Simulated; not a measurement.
Question: All-electron atom: Lr XI in [Rn] 5f7 (the NIST ground configuration). All-electron calculation, Dirac Kohn-Sham, LB94 model potential, spin-unpolarised, spherical densities, finite nucleus; open shells fill j = l - 1/2 first; Fermi nuclear charge, rms radius 5.95 fm (estimated from 0.836 A^(1/3) + 0.57 fm). Program: a radial shooting solver on a logarithmic mesh with Libxc functionals.

Spin-orbit splittings of the eigenvalues, e(l+1/2) - e(l-1/2), with zeta = 2 splitting/(2l+1) and mean radii in bohr:

| shell | occ. | splitting (eV) | zeta (eV) | <r> j=l-1/2 | <r> j=l+1/2 |
|---|---|---|---|---|---|
| 2p | 6 | 6878 | 4585 | 0.03723 | 0.04910 |
| 3p | 6 | 1629 | 1086 | 0.1147 | 0.1358 |
| 3d | 10 | 305.4 | 122.2 | 0.1163 | 0.1223 |
| 4p | 6 | 446.6 | 297.7 | 0.2617 | 0.3015 |
| 4d | 10 | 77.95 | 31.18 | 0.2942 | 0.3054 |
| 4f | 14 | 22.18 | 6.336 | 0.2862 | 0.2915 |
| 5p | 6 | ? | ? | 0.5442 | 0.6245 |
| 5d | 10 | 18.48 | 7.392 | 0.6695 | 0.6942 |
| 5f | 7 | 3.641 | 1.040 | 0.8253 | 0.8400 |
| 6p | 6 | 29.09 | 19.40 | 1.136 | 1.297 |

Estimate the 5p splitting.

Answer: 122.6 eV (zeta = 81.74 eV).

Run time: the calculation behind this took 0.25 s of wall time on one thread (processor not recorded).
